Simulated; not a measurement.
Input:

Input:
```yaml
crystal:
  periodic: [false, false, false]
  atoms:
    - {symbol: Be, position_ang: [-0.87992344, -0.51025829, -0.68985964]}
    - {symbol: C, position_ang: [0.30537839, 0.17708570, 0.23941654]}
    - {symbol: H, position_ang: [0.85331289, -0.61161243, 0.76365012]}
    - {symbol: H, position_ang: [-0.15481764, 0.85375314, 0.96566621]}
    - {symbol: H, position_ang: [0.98892816, 0.73637827, -0.40637702]}
basis:
  gaussian:
    orbitals: def2-TZVPD
hamiltonian:
  xc: {name: r2SCANh}
total_charge: 1
output: {forces: true}
```

**Question.** Predict the final energy.

**Answer.** -54.27613 Eh (r2SCANh/def2-TZVPD). The basis has 86 functions.
